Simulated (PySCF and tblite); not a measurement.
The numbers below are computed, except where a source is named.
System: C6H4BClF2, numbered as in [CH2:1]=[C:2]1[C:3](=[CH2:4])[C:5]([B:6]([F:7])[F:8])=[C:9]1[Cl:10].

Motion: rotation about the B6–C5 bond (torsion F7–B6–C5–C3 from -180° to 0°, rising). GFN2-xTB gives an electronic barrier of 4.7 kcal/mol.

(1) What does PBE0/pcSseg-1 + D3(BJ) give on GFN2-xTB geometries?

Programs: tblite and PySCF.

## Answers

(1) A barrier of 5.6 kcal/mol, 1.0 above the tight-binding barrier (from unrounded values) and, with GFN2-xTB thermal terms, ΔG‡(298 K) = 6.0 kcal/mol and k = 5.2×10⁸ s⁻¹ (2 equivalent paths).

Run time: the calculation behind this (14 atoms in its input) needed 74 s on one thread of Arm Neoverse V1, with a peak memory of 0.93 GiB. The host was shared with other jobs, which can slow a run.
